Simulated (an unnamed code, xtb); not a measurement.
**C3H5GeNO: 4 structures ranked**

4 gas-phase structures of C3H5GeNO, from a drawn sample of its isomers (lower ones may exist). Each was relaxed with GFN2-xTB; where two conformers were screened, the lower at r2SCAN-D4/def2-SVP//GFN2-xTB is listed:

A. `C=C[O][GeH2][C]#N`, a singlet
B. `C=C(C#N)[O][GeH3]`, a singlet
C. `[GeH3][c]1ccno1`, a singlet
D. `N#C[C@@H]1O[CH2][GeH2]1`, a singlet

Q: Estimate their order in r2SCAN-D4/def2-SVP//GFN2-xTB energy at these geometries, lowest first.

A: Calculated order at r2SCAN-D4/def2-SVP//GFN2-xTB: A (0.0), B (3.7), C (16.5), D (26.5) kcal/mol.

Energies above the lowest of each column, in kcal/mol; the last columns are at r2SCAN-D4/def2-SVP geometries and were run for some of them only (a dash: not run or not comparable):

```tsv
structure	GFN2-xTB	HF/STO-3G	r2SCAN-D4/def2-SVP//GFN2-xTB	r2SCAN-D4/def2-SVP	CCSD(T)/def2-SVP + ΔMP2/def2-TZVPP
A	7.0	1.0	0.0	0.0	0.0
B	0.0	16.1	3.7	3.5	8.6
C	2.6	0.0	16.5	16.2	29.8
D	27.4	14.3	26.5	–	–
```

CCSD(T)/def2-SVP + ΔMP2/def2-TZVPP puts A lowest of those it was run on; GFN2-xTB picks B, HF/STO-3G picks C. Flexible structures stand in one conformer each, not always the lowest. Frequencies (GFN2-xTB) were run for A, B, C alone. ΔMP2 is the change of the MP2 energy from the smaller to the larger basis.

Over these structures GFN2-xTB departs from r2SCAN-D4/def2-SVP//GFN2-xTB by 6.4 kcal/mol on average once a common shift is removed. The r2SCAN-D4/def2-SVP//GFN2-xTB energy: about 2.8 s on a shared host (unnamed code, xtb 6.7.1).

Hardware used for the timed runs behind this: 2 threads of Arm Neoverse V1. The machines were shared, and the unnamed code was a development build.
